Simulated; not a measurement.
The xenon ion Xe38+, configuration [Ne] 3s2 3p4. All-electron calculation, scalar-relativistic Kohn-Sham, SOGGA, spin-polarised, spherical densities, finite nucleus; open shells are filled with parallel spins first (spin-orbit coupling, left out, can overturn this in heavy ions); Fermi nuclear charge, rms radius 4.7859 fm. Program: a radial shooting solver on a logarithmic mesh with Libxc functionals.

Radial electron density D(r) = 4 pi r^2 rho(r):

| r (bohr) | D(r) (e/bohr) | spin D(r) |
|---|---|---|
| 0.0009274 | 1.844 | -0.0000443 |
| 0.001151 | 2.678 | -0.0000517 |
| 0.001429 | 3.865 | -0.0000473 |
| 0.001787 | 5.612 | -0.00000630 |
| 0.002218 | 7.967 | 0.000123 |
| 0.002753 | 11.18 | 0.000459 |
| 0.003417 | 15.48 | 0.00126 |
| 0.004274 | 21.29 | 0.00317 |
| 0.005305 | 28.32 | 0.00724 |
| 0.006584 | 36.69 | 0.0159 |
| 0.008171 | 45.99 | 0.0338 |
| 0.01022 | 55.72 | 0.0718 |
| 0.01269 | 63.81 | 0.144 |
| 0.01575 | 69.02 | 0.278 |
| 0.01954 | 70.12 | 0.516 |
| 0.02445 | 67.01 | 0.926 |
| 0.03035 | 62.28 | 1.52 |
| 0.03766 | 60.12 | 2.28 |
| 0.04674 | 64.38 | 3.02 |
| 0.05848 | 75.03 | 3.39 |
| 0.07258 | 83.88 | 2.88 |
| 0.09007 | 81.07 | 1.48 |
| 0.1118 | 63.33 | 0.114 |
| 0.1387 | 40.78 | 0.594 |
| 0.1736 | 28.42 | 4.02 |
| 0.2154 | 29.16 | 8.10 |
| 0.2674 | 28.88 | 9.13 |
| 0.3318 | 19.38 | 6.22 |
| 0.4151 | 7.412 | 2.38 |
| 0.5152 | 1.577 | 0.510 |
| 0.6395 | 0.1621 | 0.0532 |
| 0.7936 | 0.006892 | 0.00231 |

D(r) has 3 maxima, at r = 0.0185, 0.0780, 0.241 bohr, and minima at 0.0368, 0.187 bohr, inside which lie 2.00, 10.51 electrons.

The run behind this needed 0.11 s of wall time on one thread (processor not recorded).
